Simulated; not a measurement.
Input (B3LYP-D3(BJ)/def2-TZVP):

Input:
```yaml
crystal:
  periodic: [false, false, false]
  atoms:
    - {symbol: C, position_ang: [-0.01202512, 0.01427588, -0.50049704]}
    - {symbol: N, position_ang: [0.01768870, -0.02099952, 0.73622056]}
    - {symbol: H, position_ang: [0.86542630, 0.31503146, -1.08858367]}
    - {symbol: H, position_ang: [-0.91709646, -0.25369010, -1.06197802]}
basis:
  gaussian:
    orbitals: def2-TZVP
hamiltonian:
  xc: b3lyp
  dispersion: d3bj
magnetization: {spin_polarized: true, initial_magnetization: 1}
phonons: {temperatures: {t_min: 298.15, t_max: 298.15, t_step: 100}}
```

Output:

```
Functional definition: B3LYP
integrals: 0.01 GiB planned
423 factors; their error is unknown
mean field: 0.17 GiB planned
mean field evaluation 1: about -2555.2821 eV, gradient 2.6e1 eV
mean field evaluation 2: about -2554.2486 eV, gradient 3.0e1 eV
mean field evaluation 4: about -2558.4626 eV, gradient 2.0e0 eV
mean field evaluation 8: about -2558.4813 eV, gradient 5.5e-2 eV
mean field evaluation 16: about -2558.4814 eV, gradient 3.0e-5 eV
mean field -2558.48136900 eV, -94.0224561097 hartree, gradient 3.0e-5 eV, S^2 0.759741; 0 other end points of the search recorded, 0 dependent functions left out
the calculation of the forces begins
reference -2558.48154349 eV, -94.0224625223 hartree; 8, 7 occupied and 66, 67 virtual orbitals, 423 factors
these checks for a lower state are left out or cut short: stability, starts, cluster_reference, orbital_swaps, neighbouring_geometries, increment
integrals: 0.01 GiB planned
423 factors; their error is unknown
mean field: 0.17 GiB planned
mean field -2558.48121886 eV, -94.0224505922 hartree, gradient 2.6e-6 eV, S^2 0.759690; 0 other end points of the search recorded, 0 dependent functions left out
the calculation of the forces begins
reference -2558.48139352 eV, -94.0224570108 hartree; 8, 7 occupied and 66, 67 virtual orbitals, 423 factors
these checks for a lower state are left out or cut short: stability, starts, cluster_reference, orbital_swaps, neighbouring_geometries, increment
integrals: 0.01 GiB planned
423 factors; their error is unknown
mean field: 0.17 GiB planned
mean field -2558.48121724 eV, -94.0224505327 hartree, gradient 2.5e-6 eV, S^2 0.759794; 0 other end points of the search recorded, 0 dependent functions left out
the calculation of the forces begins
reference -2558.48139157 eV, -94.0224569394 hartree; 8, 7 occupied and 66, 67 virtual orbitals, 423 factors
these checks for a lower state are left out or cut short: stability, starts, cluster_reference, orbital_swaps, neighbouring_geometries, increment
integrals: 0.01 GiB planned
423 factors; their error is unknown
mean field: 0.17 GiB planned
mean field evaluation 32: about -2558.4810 eV, gradient 2.4e-1 eV
mean field -2558.48129209 eV, -94.0224532832 hartree, gradient 2.5e-6 eV, S^2 0.759805; 0 other end points of the search recorded, 0 dependent functions left out
the calculation of the forces begins
reference -2558.48146652 eV, -94.0224596936 hartree; 8, 7 occupied and 66, 67 virtual orbitals, 423 factors
these checks for a lower state are left out or cut short: stability, starts, cluster_reference, orbital_swaps, neighbouring_geometries, increment
integrals: 0.01 GiB planned
423 factors; their error is unknown
mean field: 0.17 GiB planned
mean field -2558.48128415 eV, -94.0224529917 hartree, gradient 2.7e-6 eV, S^2 0.759678; 0 other end points of the search recorded, 0 dependent functions left out
the calculation of the forces begins
reference -2558.48145871 eV, -94.0224594066 hartree; 8, 7 occupied and 66, 67 virtual orbitals, 423 factors
these checks for a lower state are left out or cut short: stability, starts, cluster_reference, orbital_swaps, neighbouring_geometries, increment
integrals: 0.01 GiB planned
423 factors; their error is unknown
mean field: 0.17 GiB planned
mean field -2558.48129844 eV, -94.0224535167 hartree, gradient 2.7e-6 eV, S^2 0.759749; 0 other end points of the search recorded, 0 dependent functions left out
the calculation of the forces begins
reference -2558.48147301 eV, -94.0224599321 hartree; 8, 7 occupied and 66, 67 virtual orbitals, 423 factors
these checks for a lower state are left out or cut short: stability, starts, cluster_reference, orbital_swaps, neighbouring_geometries, increment
integrals: 0.01 GiB planned
423 factors; their error is unknown
mean field: 0.17 GiB planned
mean field -2558.48129382 eV, -94.0224533469 hartree, gradient 2.7e-6 eV, S^2 0.759733; 0 other end points of the search recorded, 0 dependent functions left out
the calculation of the forces begins
reference -2558.48146824 eV, -94.0224597567 hartree; 8, 7 occupied and 66, 67 virtual orbitals, 423 factors
these checks for a lower state are left out or cut short: stability, starts, cluster_reference, orbital_swaps, neighbouring_geometries, increment
integrals: 0.01 GiB planned
423 factors; their error is unknown
mean field: 0.17 GiB planned
mean field evaluation 64: about -2558.4812 eV, gradient 2.1e-1 eV
mean field -2558.48134527 eV, -94.0224552377 hartree, gradient 2.7e-6 eV, S^2 0.759734; 0 other end points of the search recorded, 0 dependent functions left out
the calculation of the forces begins
reference -2558.48151970 eV, -94.0224616480 hartree; 8, 7 occupied and 66, 67 virtual orbitals, 423 factors
these checks for a lower state are left out or cut short: stability, starts, cluster_reference, orbital_swaps, neighbouring_geometries, increment
integrals: 0.01 GiB planned
423 factors; their error is unknown
mean field: 0.17 GiB planned
mean field -2558.48135072 eV, -94.0224554382 hartree, gradient 2.7e-6 eV, S^2 0.759748; 0 other end points of the search recorded, 0 dependent functions left out
the calculation of the forces begins
reference -2558.48152528 eV, -94.0224618531 hartree; 8, 7 occupied and 66, 67 virtual orbitals, 423 factors
Total energy: -2558.54032251 eV, -94.0246226114 hartree
Atom 0 at    -0.012025     0.014276    -0.500497 Å, force     0.000023    -0.000027     0.000942 eV/Å
Atom 1 at     0.017689    -0.021000     0.736221 Å, force     0.000011    -0.000013     0.000459 eV/Å
Atom 2 at     0.865426     0.315031    -1.088584 Å, force     0.000168     0.000079    -0.000704 eV/Å
Atom 3 at    -0.917096    -0.253690    -1.061978 Å, force    -0.000202    -0.000039    -0.000698 eV/Å
Dipole moment:    -0.012446     0.014776    -0.518021 e Å
Vibrations: 935.40 994.76 1379.33 1724.55 2963.40 3016.96 cm⁻¹, zero-point energy 0.682805 eV
```
